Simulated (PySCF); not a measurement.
Exercise with solution: chemical shift, span and skew from a shielding tensor

Al(F)2(OH)(NH3) (AlF2H4NO), SMILES N.[OH][Al]([F])[F] (of its parts, which are bonded in the computed structure), neutral, multiplicity 1. Atoms are numbered in the order given.

```xyz
9

Al    -0.0237    -0.2550     0.0000
F      0.7800    -0.6897    -1.4066
F      0.7800    -0.6897     1.4066
O     -1.7371    -0.2074     0.0000
H     -2.3202    -0.9687     0.0000
N      0.2399     1.7285     0.0000
H     -0.6874     2.1612     0.0000
H      0.7465     2.0484     0.8281
H      0.7465     2.0484    -0.8281
```

Geometry: r2SCAN-D4/def2-SVP. One conformer was computed; it need not be the lowest.

GIAO shieldings from PBE0/pcSseg-1 (PySCF), non-relativistic, no solvent. The symmetric part of the tensor of F2 has the principal values 328.2, 341.1, 442.7 ppm. The same nucleus in CFCl3 has σ = 167.2 ppm at this level (PySCF, at its B3LYP-D3(BJ)/def2-TZVP geometry).

Problem. Work out the isotropic shielding, the ¹⁹F shift against CFCl3, the span and the skew.

Solution. 
σ(iso) = (σ11 + σ22 + σ33)/3 = 370.7 ppm. δ = σ(ref) − σ(iso) = 167.2 − (370.7) = -203.5 ppm.
Span Ω = σ33 − σ11 = 114.5 ppm. Skew κ = 3(σ(iso) − σ22)/Ω = 0.77. Tumbling in solution averages the tensor to δ; in a static solid the shielding alone would spread this spin-1/2 line over Ω.
